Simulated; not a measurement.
Values are calculated unless marked as measured or tabulated.
All-electron atom: Rg I in [Rn] 5f14 6d10 7s1 (a chosen configuration; the ground configuration is not known). Level of theory: scalar-relativistic Kohn-Sham, LDA (Slater exchange, Perdew-Zunger correlation), spin-polarised, spherical densities, point nucleus; open shells are filled with parallel spins first (spin-orbit coupling, left out, can overturn this in heavy ions) (a radial shooting solver on a logarithmic mesh with Libxc functionals). Some entries of the table are withheld. Estimate them.

orbital  occ.  eigenvalue (hartree)  <1/r> (bohr^-1)  <r> (bohr)
1s up       1             -6938.608            187.4    0.009899
1s down     1             -6938.607            187.4    0.009899
2s up       1             -1406.491            44.04     0.04165
2s down     1             -1406.491            44.04     0.04165
2p up       3             -1055.413            30.98     0.04207
2p down     3             -1055.413            30.98     0.04207
3s up       1             -375.4778            15.63      0.1088
3s down     1             -375.4775            15.63      0.1088
3p up       3             -281.9227            12.12      0.1187
3p down     3             -281.9224            12.12      0.1187
3d up       5             -225.6923            10.92      0.1095
3d down     5             -225.6920            10.92      0.1095
4s up       1             -106.4097            6.813      0.2324
4s down     1             -106.4093            6.813      0.2324
4p up       3             -76.21666            5.498      0.2614
4p down     3             -76.21623            5.498      0.2614
4d up       5             -54.83128            4.921      0.2699
4d down     5             -54.83084            4.921      0.2699
4f up       7             -34.80401            4.564      0.2565
4f down     7             -34.80359            4.564      0.2565
5s up       1             -27.18004            3.220      0.4592
5s down     1             -27.17944            3.220      0.4592
5p up       3             -17.15921            2.615      0.5331
5p down     3             -17.15846            2.615      0.5331
5d up       5              -9.40985            2.228      0.6029
5d down     5              -9.40888            2.228      0.6029
6s up       1              -4.70116            1.448      0.9458
6s down     1              -4.69961            1.448      0.9456
5f up       7              -2.32226            1.779      0.7305
5f down     7              -2.32100            1.779      0.7304
6p up       3              -2.07372            1.098       1.198
6p down     3              -2.07018            1.099       1.197
7s up       1              -0.33060              (1)       2.545
7s down     0              -0.31351              (2)       2.554
6d up       5              -0.24726           0.7012       1.866
6d down     5              -0.23560           0.7050       1.858

Answer. 
(1) 7s up <1/r> (bohr^-1): 0.4989
(2) 7s down <1/r> (bohr^-1): 0.4981

The calculation behind this took 0.53 s (wall time) on one thread of Arm Neoverse N1. The host was shared with other jobs, which can slow a run.
